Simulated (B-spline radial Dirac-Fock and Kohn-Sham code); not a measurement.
## X-ray scattering factor of Fm⁴⁺

System: the Fm⁴⁺ ion, [Rn] 5f10.

Model: relativistic Hartree-Fock (Dirac-Fock) wave functions, averaged over the configuration. Program: a radial B-spline solver. f₀ is the Fourier transform of the spherical electron density, S the Waller-Hartree incoherent function, and s = sin θ/λ. The electron scattering factor follows from the Mott-Bethe formula f_e = 0.023934 Å⁻¹·(Z − f₀)/s².

```
s (Å⁻¹)      f₀       S  f_e (Å)
      0  96.000   0.000        –
   0.09  93.456   2.552   19.337
   0.12  91.612   4.208   13.942
   0.14  90.171   5.404   12.002
   0.18  86.908   7.854    9.671
   0.22  83.319  10.240    8.249
   0.27  78.672  13.055    7.002
   0.33  73.237  16.238    5.882
   0.41  66.675  20.228    4.745
    0.5  60.413  24.323    3.790
   0.62  53.647  29.192    2.886
   0.76  47.383  34.310    2.180
   0.94  41.061  40.162    1.596
   1.15  35.324  46.099    1.170
   1.42  29.490  52.283    0.837
   1.75  23.786  57.833    0.596
   2.16  18.632  63.187    0.417
   2.66  14.949  68.708    0.288
   3.27  12.507  74.187    0.196
   4.03  10.154  79.020    0.132
   4.97   7.638  82.931    0.089
   6.12   5.743  86.171    0.060
   7.55   4.668  88.876    0.040
```

f₀ starts at the number of electrons, 96, and has fallen to half at s ≈ 0.75 Å⁻¹. The sum of ⟨r²⟩ over the electrons is 44.36 bohr². For an ion f_e diverges as s goes to zero, because of the net charge.

Values without a named source are computed, but for edge energies of neutral atoms, which are taken from tables.
